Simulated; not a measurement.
Basis sets compared for mer-Cr(NCMe)3(CO)3 (C₉H₉CrN₃O₃). Charge 0, multiplicity 1. Geometry r2SCAN-D4/def2-SVP. The program on 2 threads of AMD EPYC 7R13 on a shared host and a share (18 GiB) of an NVIDIA H100 80GB HBM3; times are rough, and most runs start from earlier orbitals.

Cartesian coordinates in Å:
```
C -0.2520 -2.3746 2.1331
C -0.6701 -3.3745 3.0951
C 1.5748 1.9243 -2.0198
C 2.0049 2.9179 -2.9830
C -2.2073 0.7545 -0.1875
C -3.5750 1.2187 -0.3060
C 2.5141 -0.8586 0.2158
C 0.5678 -1.5183 -1.3235
C 1.1674 0.9294 1.4735
Cr 0.7884 -0.2677 0.0685
N 0.1327 -1.5864 1.3624
N 1.2771 1.1077 -1.2403
N -1.1083 0.3806 -0.0933
O 3.6128 -1.2350 0.3096
O 0.4963 -2.3057 -2.1708
O 1.4628 1.6411 2.3391
H 0.1944 -3.9730 3.4260
H -1.4123 -4.0593 2.6543
H -1.1203 -2.9028 3.9833
H 3.0730 2.7840 -3.2205
H 1.8672 3.9365 -2.5861
H 1.4323 2.8323 -3.9205
H -3.6034 2.3138 -0.4190
H -4.1533 0.9498 0.5919
H -4.0641 0.7654 -1.1825
```

Single mean-field runs in def2-TZVP are fitted with def2-universal-jkfit. The restricted singlet is unstable towards broken spin symmetry in Hartree–Fock (as tested in another run); at PBE-D4/def2-SVP, PBE-D4/def2-TZVP, PBE0-D4/def2-SVP, PBE0-D4/def2-TZVP this wasn't settled. No other spin state of charge 0 was run. Another isomer (singlet) lies 0.34 eV lower at PBE0-D4/def2-TZVP; other spin states weren't run for this one.

Binding counts from free atoms (C triplet, Cr septet, N quartet, O triplet, H doublet) in the same basis, without a counterpoise term.

| level | functions | energy (Eh) | HOMO (eV) | LUMO (eV) | binding per atom (eV) | wall time |
| --- | --- | --- | --- | --- | --- | --- |
| PBE-D4/def2-SVP | 286 | -1781.1261 | -3.32 | -0.78 | 5.10 | 3.3 s |
| PBE0-D4/def2-SVP | 286 | -1781.0743 | -4.18 | 0.18 | 4.83 | 4 s |

Q: Estimate the rows for PBE-D4/def2-TZVP (with forces), PBE0-D4/def2-TZVP.

A: 
| level | functions | energy (Eh) | HOMO (eV) | LUMO (eV) | binding per atom (eV) | wall time |
| --- | --- | --- | --- | --- | --- | --- |
| PBE-D4/def2-TZVP (with forces) | 564 | -1782.1086 | -3.48 | -1.02 | 5.03 | 4.6 s |
| PBE0-D4/def2-TZVP | 564 | -1782.0495 | -4.28 | -0.02 | 4.77 | 3.7 s |
